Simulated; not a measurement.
Input:

Input:
```yaml
crystal:
  periodic: [false, false, false]
  atoms:
    - {symbol: C, position_ang: [-2.34559600, -0.27619437, -0.02285850]}
    - {symbol: C, position_ang: [-0.94999647, 0.32309270, -0.17299508]}
    - {symbol: C, position_ang: [0.12663797, -0.66730131, 0.25805052]}
    - {symbol: C, position_ang: [1.50817520, -0.25697978, 0.17828890]}
    - {symbol: O, position_ang: [1.81810163, 0.89801147, -0.23974472]}
    - {symbol: H, position_ang: [-2.46419187, -1.16917570, -0.63902647]}
    - {symbol: H, position_ang: [-3.09880755, 0.44516298, -0.33513822]}
    - {symbol: H, position_ang: [-2.55356073, -0.54699360, 1.01375235]}
    - {symbol: H, position_ang: [-0.86094784, 1.23081908, 0.42746847]}
    - {symbol: H, position_ang: [-0.77238734, 0.61426477, -1.21036056]}
    - {symbol: H, position_ang: [-0.00277790, -1.02442117, 1.29764418]}
    - {symbol: H, position_ang: [0.08340140, -1.62439770, -0.29614724]}
    - {symbol: H, position_ang: [2.31226200, -0.93333304, 0.47637792]}
    - {symbol: H, position_ang: [2.77687254, 1.08827918, -0.25952771]}
basis:
  gaussian:
    orbitals: cc-pVQZ
hamiltonian:
  xc: pbe
total_charge: 1
magnetization: {spin_polarized: false}
correlation: {method: rpa, electrons: outside_noble_gas}
```

**Question.** What final total energy does it print?

**Answer.** -232.95936 Eh (RPA@PBE/cc-pVQZ). The basis has 545 functions.
